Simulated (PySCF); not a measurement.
C5H3O3 (doublet state).
SMILES: `[O]C(=O)C1=CC=CO1`

Structure optimised with GFN2-xTB, isolated species. This method treats the open shell by occupation alone, without spin polarisation.

Masses are those of the commonest isotopes; rigid-rotor values at the optimised geometry. 

Q: Give the principal moments of inertia and the rotational constants in MHz.

A: Ia = 95.77, Ib = 290.91, Ic = 386.68 u·Å²; 505379 MHz·u·Å²/I gives A = 5277, B = 1737, C = 1307 MHz.

Q: What kind of rotor is it?

A: An asymmetric top: κ = (2 × 1737 − 5277 − 1307)/(5277 − 1307) = -0.78.

Q: What does the inertial defect say?

A: Planar: Δ = Ic − Ia − Ib = 0.00 u·Å². For a rigid frame Δ = −2 Σ m c², so it vanishes when all atoms lie in the ab plane; here none is more than 0.01 Å from it.

Q: Give the coordinates in the principal-axis frame, origin at the centre of mass.

A: The sense of each axis is arbitrary; atoms in the order of the calculation.
| atom | mass (u) | a (Å) | b (Å) | c (Å) |
| --- | --- | --- | --- | --- |
| O1 | 15.995 | 2.008 | -1.114 | -0.001 |
| C2 | 12.000 | 1.536 | -0.004 | 0.000 |
| O3 | 15.995 | 1.860 | 1.159 | 0.001 |
| C4 | 12.000 | -0.058 | -0.084 | 0.000 |
| C5 | 12.000 | -0.851 | -1.194 | 0.001 |
| C6 | 12.000 | -2.169 | -0.681 | 0.000 |
| C7 | 12.000 | -2.053 | 0.679 | 0.000 |
| O8 | 15.995 | -0.767 | 1.045 | -0.001 |
| H9 | 1.008 | -0.526 | -2.212 | 0.002 |
| H10 | 1.008 | -3.071 | -1.258 | 0.000 |
| H11 | 1.008 | -2.787 | 1.460 | -0.001 |

Q: Where do the levels up to J = 3 lie, in K?

A: Above 0(0,0), as E/k:
J = 1: 1(0,1) 0.146, 1(1,1) 0.316, 1(1,0) 0.337
J = 2: 2(0,2) 0.437, 2(1,2) 0.588, 2(1,1) 0.649, 2(2,1) 1.159, 2(2,0) 1.161
J = 3: 3(0,3) 0.868, 3(1,3) 0.994, 3(1,2) 1.118, 3(2,2) 1.597, 3(2,1) 1.606, 3(3,1) 2.500, 3(3,0) 2.500
Those of J = 1 are B + C, A + C and A + B.

Q: Estimate the classical rotational partition function at 10 K, 50 K and 200 K.

A: Point group Cs, symmetry number σ = 1; q = (√π/σ)·√((kT/h)³/(ABC)), k/h = 20836.6 MHz/K: 1540 at 10 K, 17200 at 50 K, 138000 at 200 K.

For this open shell read J as N, the rotation without spin; fine and hyperfine splittings come on top. GFN2-xTB frequencies: not computed here. Zero-point vibration and centrifugal distortion are left out.

Conformer computed: `[O:1][C:2](=[O:3])[c:4]1[cH:5][cH:6][cH:7][o:8]1`: O1–C2–C4–C5 0°.

The run behind this (11 atoms in its input) took 76 s on one thread (processor not recorded).
